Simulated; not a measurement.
The numbers below are computed, except where a source is named.
All-electron atom: Lr IV in [Hg] 5f14 6p5.75 7p0.25 (fractional occupations, a model configuration).

Level of theory: Dirac Kohn-Sham, PBEsol, spin-unpolarised, spherical densities, point nucleus; open shells fill j = l - 1/2 first (a radial shooting solver on a logarithmic mesh with Libxc functionals).

Energy parts (Ry):
part                        energy
total                  -75549.8298
kinetic                100463.9776
electron-nucleus      -202308.9309
Hartree                 27466.8689
exchange-correlation    -1171.7454

Orbitals (lengths in bohr, moments of r in powers of bohr; r(90%) holds 90 % of the orbital's charge):
| orbital | occ. | eigenvalue (Ry) | <r^4> | r(90%) |
|---|---|---|---|---|
| 1s1/2 | 2 | -11306.12 | 1.035e-07 | 0.0214 |
| 2s1/2 | 2 | -2210.193 | 0.00001318 | 0.0751 |
| 2p1/2 | 2 | -2136.952 | 7.262e-06 | 0.0643 |
| 2p3/2 | 4 | -1634.014 | 0.00001721 | 0.0801 |
| 3s1/2 | 2 | -578.4385 | 0.0004700 | 0.183 |
| 3p1/2 | 2 | -545.5272 | 0.0003906 | 0.175 |
| 3p3/2 | 4 | -426.2354 | 0.0007293 | 0.204 |
| 3d3/2 | 4 | -377.2805 | 0.0004477 | 0.181 |
| 3d5/2 | 6 | -354.9833 | 0.0005296 | 0.189 |
| 4s1/2 | 2 | -158.0249 | 0.009060 | 0.380 |
| 4p1/2 | 2 | -142.8015 | 0.008984 | 0.380 |
| 4p3/2 | 4 | -109.9821 | 0.01554 | 0.435 |
| 4d3/2 | 4 | -86.81478 | 0.01529 | 0.436 |
| 4d5/2 | 6 | -81.11409 | 0.01760 | 0.451 |
| 4f5/2 | 6 | -50.57631 | 0.01576 | 0.440 |
| 4f7/2 | 8 | -48.96495 | 0.01684 | 0.447 |
| 5s1/2 | 2 | -38.49746 | 0.1431 | 0.754 |
| 5p1/2 | 2 | -32.13162 | 0.1637 | 0.781 |
| 5p3/2 | 4 | -23.39507 | 0.2884 | 0.899 |
| 5d3/2 | 4 | -14.30526 | 0.4306 | 0.997 |
| 5d5/2 | 6 | -13.03162 | 0.5068 | 1.04 |
| 6s1/2 | 2 | -7.19172 | 3.359 | 1.66 |
| 6p1/2 | 2 | -5.25241 | 5.196 | 1.86 |
| 6p3/2 | 3.75 | -3.85759 | 10.87 | 2.24 |
| 5f5/2 | 6 | -2.94744 | 2.539 | 1.53 |
| 5f7/2 | 8 | -2.75066 | 2.951 | 1.58 |
| 7p1/2 | 0.25 | -1.48743 | 199.3 | 4.64 |
| 7p3/2 | 0 | -1.27706 | 343.4 | 5.31 |

The highest occupied level is 7p1/2 at -20.237 eV. The density falls to 0.001 e/bohr^3 at r = 3.48 bohr.

Timing: the calculation behind this took 0.22 s of wall time on one thread (processor not recorded).
